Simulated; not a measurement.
```yaml
crystal:
  periodic: [false, false, false]
  atoms:
    - {symbol: C, position_ang: [-0.681345, 0.378319, -1.545414]}
    - {symbol: Si, position_ang: [1.453215, 0.572090, -0.546723]}
    - {symbol: C, position_ang: [0.780342, -0.357715, 1.520638]}
    - {symbol: Ge, position_ang: [-1.503345, -0.609442, 0.579133]}
    - {symbol: H, position_ang: [-0.757021, -0.465631, -2.612743]}
    - {symbol: H, position_ang: [-1.284292, 1.554425, -1.877622]}
    - {symbol: H, position_ang: [2.047151, 2.331968, -0.407588]}
    - {symbol: H, position_ang: [2.768751, -0.422459, -1.412459]}
    - {symbol: H, position_ang: [0.847014, 0.481013, 2.592652]}
    - {symbol: H, position_ang: [1.372954, -1.538469, 1.855013]}
    - {symbol: H, position_ang: [-2.099707, -2.433189, 0.425728]}
    - {symbol: H, position_ang: [-2.847465, 0.440214, 1.471762]}
basis:
  gaussian: {orbitals: def2-SVP}
total_charge: -1
magnetization: {spin_polarized: true, initial_magnetization: 1}
hamiltonian: {xc: {name: wB97M-V}}
accuracy: high
outputs: {forces: true}
```

```sh
$ dft run in.yaml --threads 4 --pin off --events-out ev --progress --plain --max-ram 10444MiB
```

Shortened log:

```
Error: YAML parse error: error: line 22 column 1: unknown field `outputs`, expected one of crystal, accuracy, basis, kpoints, hamiltonian, magnetization, projection, total_charge, correlation, batch, efield, external_charges, scf, relax, neb, saddle, md, ramp, phonons, dielectric, real_time, elastic, magnetic_configurations, gw, evaluate, workflow, output, checkpoint, execution
20 | hamiltonian: {xc: {name: wB97M-V}}
21 | accuracy: high
22 | outputs: {forces: true}
```

(1) Something in this input is off. What?

## Answers

(1) The input holds a key that doesn't belong there. The program refused the input.
